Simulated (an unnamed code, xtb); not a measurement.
Final energies of H6NSi2 (charge -1), multiplicity 1 in kcal/mol relative to the start "[SiH3][N-][SiH3]", each level at its own relaxed geometry (xtb for GFN2-xTB, else the unnamed code in def2-TZVPD; the unnamed code runs restricted). A star marks a level that ends at another structure (bonds, symmetry or shape) than PBE0. A few starts can't show that the lowest structure is among them.

Each isomer stands in the conformation that its start led to.

The structure taken as zero, at PBE0/def2-TZVPD:

```xyz
9

N      0.1658    -0.4961    -0.3015
Si    -1.4483    -0.2642    -0.5006
Si     1.4864     0.1502     0.4313
H     -2.3142    -0.2803     0.7496
H     -1.8895     1.0283    -1.1699
H     -2.1036    -1.3190    -1.3647
H      2.7559    -0.6330     0.1784
H      1.8861     1.5614     0.0290
H      1.4614     0.2527     1.9485
```
Charge -1, spin multiplicity 1.

```tsv
start	ends at PBE0 as	GFN2-xTB	PBE	PBE0
[SiH2-]N[SiH3]	same bonds (C1)	48.8*	15.6	[?]
N[SiH-][SiH3]	same bonds (C1)	63.8*	19.3	[?]
[NH-][SiH2][SiH3]	same bonds (C1)	39.3	22.9	[?]
[SiH3][N-][SiH3]	same bonds (Cs)	0.0	0.0	0.0
```

Q: Estimate the withheld PBE0 energies.

A: 
- [SiH2-]N[SiH3], PBE0: 16.4
- N[SiH-][SiH3], PBE0: 22.1
- [NH-][SiH2][SiH3], PBE0: 26.5

* [SiH2-]N[SiH3], GFN2-xTB: same bonds (C1); against PBE0: H–Si 1.47/1.49/1.50/1.51 against 1.50/1.51/1.55 Å; H–N–Si–H torsions 33/85/87/151/174° against 10/110/129/130/137°.
* N[SiH-][SiH3], GFN2-xTB: same bonds (C1); against PBE0: Si–Si 2.24 against 2.40 Å; sorted bond angles differing by up to 22°; H–N–Si–Si torsions 60/62° against 33/94°.
